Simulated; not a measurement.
`B[CH](F)[GeH3]` + NH₃ → `N[CH](F)[GeH3]` + BH₃  (substitution at a C–B bond)

Computed with an electronic-structure code on PBE0-D4/def2-TZVP structures; ΔE is electronic, products minus reactants. CCSD(T)/CBS adds triple-zeta CCSD(T) − MP2 to the extrapolated MP2 energy (def2 sets, frozen cores). This one scheme is used for every species. Functionals use def2-TZVPP. For Ge outer-core shells are correlated without core-valence functions, which leaves a few kJ/mol of doubt a bond. Scalar relativity is left out up to krypton. Each species was taken in one conformer, which may not be the lowest.

(1) Is it downhill or uphill in electronic energy at CCSD(T)/CBS, and by how much? (An estimate is asked.)

(2) What do these levels give: PBE-D4, ωB97M-V, B2PLYP, PBE0, CCSD(T)/def2-TZVPP, SCS-MP2/def2-QZVPP? (Estimate.)

Largest T1 diagnostic among the species: 0.012.

Answers

(1) The calculation gave: Uphill: ΔE = +62.7 kJ/mol.

(2) The program gave: PBE-D4 72.9, ωB97M-V 62.3, B2PLYP 58.9, PBE0 67.4, CCSD(T)/def2-TZVPP 60.3, SCS-MP2/def2-QZVPP 56.0 kJ/mol.

In def2-TZVPP, CCSD(T) changes the Hartree–Fock value by +25.2 kJ/mol (the triples alone add +3.3 kJ/mol) and MP2 changes it by +26.8 kJ/mol. From PBE to PBE0 (25 % exact exchange), in def2-TZVPP and without D4, ΔE moves by −5.0 kJ/mol.

Wall times of runs on species here (4 to 10 atoms): B97M-V/def2-TZVPP single point (2 runs), 1.1 to 1.2 s each on 2 threads; CCSD(T)/def2-TZVPP single point (4 runs), 0.85 s to 1.9 min each on 2 to 4 threads. They ran on various AMD EPYC, Arm Neoverse and Intel Xeon processors (where recorded). Some hosts were shared with other jobs. The program was a development build.
